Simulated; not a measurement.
Q: These are the eigenvalues of the occupied orbitals of an atom or ion with whole-number occupations (hartree). Calculated with a radial shooting solver on a logarithmic mesh with Libxc functionals: scalar-relativistic Kohn-Sham, r2SCAN, spin-polarised, spherical densities, finite nucleus; meta-GGA in the generalised Kohn-Sham scheme; Fermi nuclear charge, rms radius of each element as measured or else 0.836 A^(1/3) + 0.57 fm.

orbital  eigenvalue
1s up     -4858.550
1s down   -4858.550
2s down   -928.9339
2s up     -928.9339
2p up     -756.8195
2p down   -756.8193
3s up     -239.2459
3s down   -239.2139
3p up     -191.9116
3p down   -191.8778
3d up     -153.9788
3d down   -153.9530
4s up     -63.28551
4s down   -63.27058
4p up     -47.80655
4p down   -47.79726
4d up     -33.29426
4d down   -33.28243
4f up     -18.37006
4f down   -18.34389
5s up     -14.58790
5s down   -14.49962
5p up      -9.72314
5p down    -9.59980
5d up      -4.84355
5d down    -4.69378
6s up      -2.32758
6s down    -2.20846
6p up      -1.17271
6p down    -1.09335
5f up      -0.42064
7s up      -0.35854
5f down    -0.28050

Which element is it, and in what charge state? The configuration may be excited. Open shells, if any, are filled with parallel spins first.

A: Z = 97, berkelium, charge +1: Bk+ in [Rn] 5f9 7s1. The list shows which subshells hold electrons but not how many an open one holds; the 1s level, -4858.5 hartree, gives Z - s = 98.6 by -(Z - s)^2/2, which with screening and relativity narrows Z to a few neighbours, and the depths of the outer levels then fix element, charge and occupations together.

Timing: the calculation behind this took 0.42 s on one thread (processor not recorded).
